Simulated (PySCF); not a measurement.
# Eu(NC)2 at several levels of theory

Computed with PySCF 2.14.0 (density fitting, no spin-orbit coupling) at the geometry relaxed with PBE0:

```xyz
5
Eu(NC)2 (singlet in the valence; each metal's 4f electrons, 7 of them, lie in its core potential, out of spins and levels)
Eu    0.0000    0.0000    0.4291
N     2.2924    0.0000    1.3055
C     2.7634    0.0000    0.2241
N    -2.2924    0.0000    1.3055
C    -2.7634    0.0000    0.2241
```

```
level                                              basis    state  HOMO (eV)  gap (eV)  charge on Eu1 (e)  population of f-type functions on Eu1 (polarisation alone where 4f lies in the core)  dipole about the centre of mass (D)  largest force component (eV/Å)
 PBE0  Eu lcecp-0-SVP with ECP53, N def2-SVP, C def2-SVP  singlet          –         –               0.95                                                                                  0.02                                 1.88                            0.01
 TPSS                                           the same  singlet          –         –               0.89                                                                                  0.02                                 1.71                            1.04
   HF                                           the same  singlet          –         –               1.20                                                                                  0.02                                 2.54                            2.49
```

In the lcecp rows the 4f levels are missing from HOMO and gap, and the state counts the valence alone.

Charges are Mulliken's, which hang on the basis. The relaxation used the grid (50, 194), these runs (75, 302) or, all-electron (x2c bases, spin-free X2C Hamiltonian), (99, 590).

**Question.** What does PBE0 with Eu lcecp-0-TZVP with ECP53, N def2-TZVP, C def2-TZVP give here?

**Answer.** state singlet, charge on Eu1 (e) 1.20, population of f-type functions on Eu1 (polarisation alone where 4f lies in the core) 0.03, dipole about the centre of mass (D) 1.91, largest force component (eV/Å) 0.73. Time: 9.9 s on 2 threads of Arm Neoverse V2 (shared host), from free ions and atoms.

A frequency check found unstable modes (1, the lowest at -14 cm⁻¹), so the relaxed geometry is a saddle point, or these are noise. An lcecp potential fixes the number of 4f electrons, so in runs with it no electron can move into or out of that shell.
